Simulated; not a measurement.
Born–Oppenheimer molecular dynamics of C₂H₁₀BN (14 atoms, charge 0, multiplicity 1). It starts at the highest image of a converged band. Of that band: The profile has 2 maxima (images 2, 4) with wells between them (image 3): this band takes more than one step, which may be the mechanism or a detour left from its start path. Neighbouring images differ by up to 2.2 eV, so the band resolves the path poorly. A vibrational analysis at the climbing image gives one clearly imaginary mode, 1354i cm⁻¹: a first-order saddle point.

Level of theory: RKS r2SCAN-D4/6-31G.

```
ensemble                      : NVE (velocity Verlet)
time step                     : 0.5 fs
steps asked                   : 200
starting velocities drawn for : 100 K
seed                          : 12128
```

First frame:

```xyz
14
Properties=species:S:1:pos:R:3
B -0.943 -0.391 -0.098
C 0.084 -1.363 1.165
H -0.807 -1.009 -1.118
H -2.032 -0.326 0.399
H 0.194 -0.072 0.774
N -0.150 0.978 -0.057
C 0.761 1.311 -1.159
H 0.021 -1.151 2.240
H 1.093 -1.699 0.900
H -0.593 -2.203 0.974
H -0.654 1.773 0.320
H 1.386 2.174 -0.902
H 0.222 1.526 -2.094
H 1.418 0.454 -1.344
```

(1) How far do the bonds stretch over the last three quarters of this one trajectory? (Pairs bonded in most of those frames.)

Answers

(1) 
```json
{"bond": "B1–H3", "mean (Å)": "1.201", "spread (Å)": "0.009", "shortest": "1.19", "longest": "1.22"}
{"bond": "B1–H4", "mean (Å)": "1.202", "spread (Å)": "0.012", "shortest": "1.17", "longest": "1.22"}
{"bond": "B1–N6", "mean (Å)": "1.404", "spread (Å)": "0.021", "shortest": "1.37", "longest": "1.45"}
{"bond": "C2–H5", "mean (Å)": "1.095", "spread (Å)": "0.027", "shortest": "1.04", "longest": "1.14"}
{"bond": "C2–H8", "mean (Å)": "1.096", "spread (Å)": "0.016", "shortest": "1.06", "longest": "1.13"}
{"bond": "C2–H9", "mean (Å)": "1.095", "spread (Å)": "0.014", "shortest": "1.07", "longest": "1.12"}
{"bond": "C2–H10", "mean (Å)": "1.096", "spread (Å)": "0.023", "shortest": "1.06", "longest": "1.13"}
{"bond": "N6–C7", "mean (Å)": "1.480", "spread (Å)": "0.025", "shortest": "1.43", "longest": "1.52"}
{"bond": "N6–H11", "mean (Å)": "1.017", "spread (Å)": "0.008", "shortest": "1.00", "longest": "1.03"}
{"bond": "C7–H12", "mean (Å)": "1.096", "spread (Å)": "0.002", "shortest": "1.09", "longest": "1.10"}
{"bond": "C7–H13", "mean (Å)": "1.098", "spread (Å)": "0.006", "shortest": "1.09", "longest": "1.11"}
{"bond": "C7–H14", "mean (Å)": "1.094", "spread (Å)": "0.001", "shortest": "1.09", "longest": "1.10"}
```

Mean temperature of the second half: 1406 K. The conserved energy stayed within 0.046 meV per atom of its start (net change 0.024 meV per atom), so the integration is sound. The system heated up, since it started high on the potential surface and ran downhill. A run of 0.1 ps of so small a system gives no equilibrium averages. The orbitals stay closed-shell, which can raise the energy where a bond breaks towards radicals; this wasn't checked here. Limits of this set-up: no polarisation functions.

The run took 13 min on 1 thread of Arm Neoverse V1, on a shared host, peak memory 0.13 GiB.
